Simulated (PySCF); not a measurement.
PySCF input (PW6B95/def2-TZVPD):

```python
from pyscf import gto, scf, dft

mol = gto.M(
    atom='''
    Ca    0.00000000    0.00000000    0.00000000
    ''',
    basis='def2-tzvpd',
    charge=0,
    spin=0,
    verbose=4,
)

mf = dft.RKS(mol, xc='pw6b95').density_fit(auxbasis='def2-universal-jkfit')
mf.grids.level = 3
mf.conv_tol = 1e-9
mf.max_cycle = 100
mf.max_memory = 1500
mf.kernel()
if not mf.converged:
    mf = mf.newton()
    mf.kernel(mf.make_rdm1())
mf.analyze()
```

End of the output:

```
Extra cycle  E= -678.019050432962  delta_E= -4.55e-13  |g|= 1.37e-07  |ddm|= 9.47e-07
converged SCF energy = -678.019050432962
**** SCF Summaries ****
Total Energy =                        -678.019050432961990
Nuclear Repulsion Energy =               0.000000000000000
One-electron Energy =                 -926.990359245671243
Two-electron Energy =                  248.971308812709225
Two-electron Coulomb Energy =          285.474200252214189
DFT Exchange-Correlation Energy =      -36.502891439504964
HOMO-LUMO gap [eV] =                     3.435469504368945
**** MO energy ****
MO #1   energy= -145.891215529202  occ= 2
MO #2   energy= -15.5905560686195  occ= 2
MO #3   energy= -12.6904710007474  occ= 2
MO #4   energy= -12.6904710007474  occ= 2
MO #5   energy= -12.6904710007474  occ= 2
MO #6   energy= -1.86572166990908  occ= 2
MO #7   energy= -1.12449892195839  occ= 2
MO #8   energy= -1.12449892195838  occ= 2
MO #9   energy= -1.12449892195837  occ= 2
MO #10  energy= -0.157987458370524 occ= 2
MO #11  energy= -0.031736281681328 occ= 0
MO #12  energy= -0.0317362816813266 occ= 0
MO #13  energy= -0.0317362816813262 occ= 0
MO #14  energy= -0.00878336157259763 occ= 0
MO #15  energy= -0.00878336157259684 occ= 0
MO #16  energy= -0.0087833615725924 occ= 0
MO #17  energy= -0.00878336157258861 occ= 0
MO #18  energy= -0.0087833615725831 occ= 0
MO #19  energy= 0.0573340474472497 occ= 0
MO #20  energy= 0.0979175892493585 occ= 0
MO #21  energy= 0.0979175892493625 occ= 0
MO #22  energy= 0.0979175892493716 occ= 0
MO #23  energy= 0.181606213436817  occ= 0
MO #24  energy= 0.181606213436819  occ= 0
MO #25  energy= 0.18160621343682   occ= 0
MO #26  energy= 0.18160621343682   occ= 0
MO #27  energy= 0.181606213436827  occ= 0
MO #28  energy= 0.866682467166708  occ= 0
MO #29  energy= 0.866682467166719  occ= 0
MO #30  energy= 0.866682467166739  occ= 0
MO #31  energy= 1.27143727407463   occ= 0
MO #32  energy= 1.31550260692712   occ= 0
MO #33  energy= 1.31550260692712   occ= 0
MO #34  energy= 1.31550260692713   occ= 0
MO #35  energy= 1.31550260692713   occ= 0
MO #36  energy= 1.31550260692714   occ= 0
 ** Mulliken pop on meta-lowdin orthogonal AOs  **
 ** Mulliken pop  **
pop of  0 Ca 1s           2.00000
pop of  0 Ca 2s           1.99990
pop of  0 Ca 3s           1.99994
pop of  0 Ca 4s           1.99964
pop of  0 Ca 5s           0.00031
pop of  0 Ca 6s           0.00022
pop of  0 Ca 2px          1.99998
pop of  0 Ca 2py          1.99998
pop of  0 Ca 2pz          1.99998
pop of  0 Ca 3px          1.99995
pop of  0 Ca 3py          1.99995
pop of  0 Ca 3pz          1.99995
pop of  0 Ca 4px          0.00002
pop of  0 Ca 4py          0.00002
pop of  0 Ca 4pz          0.00002
pop of  0 Ca 5px          0.00002
pop of  0 Ca 5py          0.00002
pop of  0 Ca 5pz          0.00002
pop of  0 Ca 6px          0.00003
pop of  0 Ca 6py          0.00003
pop of  0 Ca 6pz          0.00003
pop of  0 Ca 3dxy         0.00000
pop of  0 Ca 3dyz         0.00000
pop of  0 Ca 3dz^2        0.00000
pop of  0 Ca 3dxz         0.00000
pop of  0 Ca 3dx2-y2      0.00000
pop of  0 Ca 4dxy         0.00000
pop of  0 Ca 4dyz         0.00000
pop of  0 Ca 4dz^2        0.00000
pop of  0 Ca 4dxz         0.00000
pop of  0 Ca 4dx2-y2      0.00000
pop of  0 Ca 5dxy         0.00000
pop of  0 Ca 5dyz         0.00000
pop of  0 Ca 5dz^2        0.00000
pop of  0 Ca 5dxz         0.00000
pop of  0 Ca 5dx2-y2      0.00000
 ** Mulliken atomic charges  **
charge of    0Ca =     -0.00000
Dipole moment(X, Y, Z, Debye): -0.00000,  0.00000,  0.00000
```
